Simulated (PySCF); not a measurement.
Isomers of C4H9OPS.

All values: PBE0/pcSseg-1 (PySCF) at GFN2-xTB geometries, gas phase, one conformer each.

Question: Rank by dipole moment, highest first.
A. `[CH3:1][C:2](=[O:3])[CH2:4][P@H:5]([CH3:6])=[S:7]` with C1–C2–C4–P5 -101°, C2–C4–P5–C6 -69°
B. `[O:1]=[PH:2]1[CH2:3][CH2:4][S:5][CH2:6][CH2:7]1` with O1–P2–C3–C4 178°, P2–C3–C4–S5 -65°, C3–C4–S5–C6 67°, C4–S5–C6–C7 -67°
C. `[CH3:1][C:2](=[O:3])[P:4]([CH3:5])([CH3:6])=[S:7]` with C1–C2–P4–C5 172°

Answer: C (4.19 D), B (3.33 D), A (2.95 D).

Question: Rank by the lowest IAO charge on any atom, highest value first.
A. `[O:1]=[PH:2]1[CH2:3][CH2:4][S:5][CH2:6][CH2:7]1` with O1–P2–C3–C4 178°, P2–C3–C4–S5 -65°, C3–C4–S5–C6 67°, C4–S5–C6–C7 -67°
B. `[S:1]=[PH:2]1[CH2:3][CH2:4][O:5][CH2:6][CH2:7]1` with S1–P2–C3–C4 173°, P2–C3–C4–O5 -58°, C3–C4–O5–C6 70°, C4–O5–C6–C7 -70°
C. `[CH3:1][C:2](=[O:3])[P:4]([CH3:5])([CH3:6])=[S:7]` with C1–C2–P4–C5 172°

Answer: B (-0.600 e), C (-0.655 e), A (-0.922 e).

Question: Rank by LUMO energy, highest first.
A. `[S:1]=[PH:2]1[CH2:3][CH2:4][O:5][CH2:6][CH2:7]1` with S1–P2–C3–C4 173°, P2–C3–C4–O5 -58°, C3–C4–O5–C6 70°, C4–O5–C6–C7 -70°
B. `[CH3:1][C:2](=[O:3])[P:4]([CH3:5])([CH3:6])=[S:7]` with C1–C2–P4–C5 172°
C. `[CH2:1]=[CH:2][P@H:3](=[O:4])[CH2:5][S:6][CH3:7]` with C1–C2–P3–O4 3°, C2–P3–C5–S6 -163°, P3–C5–S6–C7 -78°
D. `[O:1]=[PH:2]1[CH2:3][CH2:4][S:5][CH2:6][CH2:7]1` with O1–P2–C3–C4 178°, P2–C3–C4–S5 -65°, C3–C4–S5–C6 67°, C4–S5–C6–C7 -67°
E. `[CH3:1][C:2](=[O:3])[CH2:4][P@H:5]([CH3:6])=[S:7]` with C1–C2–C4–P5 -101°, C2–C4–P5–C6 -69°

Answer: D (0.66 eV), A (0.48 eV), C (-0.91 eV), E (-1.23 eV), B (-1.49 eV).

All values together:

```csv
SMILES,μ (D),HOMO (eV),LUMO (eV),lowest IAO charge (e),highest IAO charge (e),lowest Hirshfeld charge (e),highest Hirshfeld charge (e)
O=[PH]1CCSCC1,3.33,-6.89,0.66,-0.922 (O),+1.424 (P),-0.410 (O),+0.408 (P)
CC(=O)C[P@H](C)=S,2.95,-6.70,-1.23,-0.658 (C),+0.980 (P),-0.333 (S),+0.331 (P)
C=C[P@H](=O)CSC,2.98,-6.48,-0.91,-0.923 (O),+1.418 (P),-0.380 (O),+0.398 (P)
S=[PH]1CCOCC1,4.06,-6.59,0.48,-0.600 (S),+0.958 (P),-0.336 (S),+0.313 (P)
CC(=O)P(C)(C)=S,4.19,-6.46,-1.49,-0.655 (C),+1.023 (P),-0.328 (S),+0.338 (P)
```

Conformers: `[O:1]=[PH:2]1[CH2:3][CH2:4][S:5][CH2:6][CH2:7]1` with O1–P2–C3–C4 178°, P2–C3–C4–S5 -65°, C3–C4–S5–C6 67°, C4–S5–C6–C7 -67°; `[CH3:1][C:2](=[O:3])[CH2:4][P@H:5]([CH3:6])=[S:7]` with C1–C2–C4–P5 -101°, C2–C4–P5–C6 -69°; `[CH2:1]=[CH:2][P@H:3](=[O:4])[CH2:5][S:6][CH3:7]` with C1–C2–P3–O4 3°, C2–P3–C5–S6 -163°, P3–C5–S6–C7 -78°; `[S:1]=[PH:2]1[CH2:3][CH2:4][O:5][CH2:6][CH2:7]1` with S1–P2–C3–C4 173°, P2–C3–C4–O5 -58°, C3–C4–O5–C6 70°, C4–O5–C6–C7 -70°; `[CH3:1][C:2](=[O:3])[P:4]([CH3:5])([CH3:6])=[S:7]` with C1–C2–P4–C5 172°.

Run times: 5 timed runs behind this (PBE0/pcSseg-1 NMR shielding; inputs of 16 atoms) took 40 to 74 s of wall time each (median 72 s), on one thread (processor not recorded).
